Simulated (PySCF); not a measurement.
## Atomic charges by several schemes

Species: [PtBr6]2- (charge -2 and singlet state).
Structure used (PBE0-D3(BJ)/def2-SVP), in Å, numbered top down from 1:
```
atom  x, y, z in Å
Pt1    0.0131   -0.0147   -0.0096
Br2   -0.0091   -0.0296    2.5001
Br3    0.0329    0.0002   -2.5194
Br4    2.5227    0.0169    0.0081
Br5   -2.4964   -0.0455   -0.0299
Br6   -0.0158    2.4950    0.0053
Br7    0.0444   -2.5244   -0.0231
```

Density: PBE0/pcSseg-1 (def2-TZVP on Pt) (PySCF); schemes: Mulliken and ESP-fitted. Whether so highly charged an anion holds all its electrons in the gas phase wasn't checked; a finite basis holds them in any case. No counter-ion or solvent screens the charge of this multiply charged ion. Atoms past krypton carry effective core potentials; spin–orbit coupling is left out. The calculation is non-relativistic apart from the core potentials, for bromine too. The pcSseg-1 basis has no diffuse functions, a weakness for an anion. The HOMO energy is positive at this level (+0.49 eV), so the outermost electrons may be held by the finite basis alone.

Problem. Do the Mulliken and ESP-fitted schemes agree on where the charge is highest?

Solution. All schemes agree: Mulliken Pt1 (+0.818); ESP-fitted Pt1 (-0.282).

Problem. Which atoms carry the lowest charge in the Mulliken and ESP-fitted schemes?

Solution. All schemes pick atoms of one kind: Mulliken Br2, Br3, Br4, Br5 and 2 more (-0.470); ESP-fitted Br2, Br4 and Br7 (-0.287).

Problem. Tabulate the Mulliken and ESP-fitted charges.

Solution. In e:

```json
{"atom": "Pt1", "environment": "platinum bonded to 6 Br", "Mulliken": "+0.818", "ESP-fitted": "-0.282"}
{"atom": "Br2", "environment": "bromine bonded to Pt", "Mulliken": "-0.470", "ESP-fitted": "-0.287"}
{"atom": "Br3", "environment": "bromine bonded to Pt", "Mulliken": "-0.470", "ESP-fitted": "-0.286"}
{"atom": "Br4", "environment": "bromine bonded to Pt", "Mulliken": "-0.470", "ESP-fitted": "-0.287"}
{"atom": "Br5", "environment": "bromine bonded to Pt", "Mulliken": "-0.470", "ESP-fitted": "-0.286"}
{"atom": "Br6", "environment": "bromine bonded to Pt", "Mulliken": "-0.470", "ESP-fitted": "-0.286"}
{"atom": "Br7", "environment": "bromine bonded to Pt", "Mulliken": "-0.470", "ESP-fitted": "-0.287"}
```

Mean size of the charges over all atoms: Mulliken 0.520 e, ESP-fitted 0.286 e. Each set sums to the total charge, -2, to within 0.001 e. The ESP scheme is a least-squares fit of atom-centred charges to the potential on four shells outside the van der Waals surface, with the total charge fixed. The Mulliken scheme gives each basis function's population to the atom it is centred on and halves the overlap population of two atoms between them.

Problem. How many electrons does the Mulliken scheme count on Br7?

Solution. Z − q = 35 − (-0.470) = 35.470.

Problem. Sum the charges by element, for elements with more than one atom.

Solution. 
| element | atoms | Mulliken | ESP-fitted |
| --- | --- | --- | --- |
| Br | 6 | -2.818 | -1.718 |

The PBE0/pcSseg-1 Pt:def2-TZVP NMR shielding run behind this (7 atoms in its input) needed 7.8 min of wall time on one thread of Intel Xeon at 2.5 GHz, with a peak memory of 1.9 GiB. The host was shared with other jobs, which can slow a run.
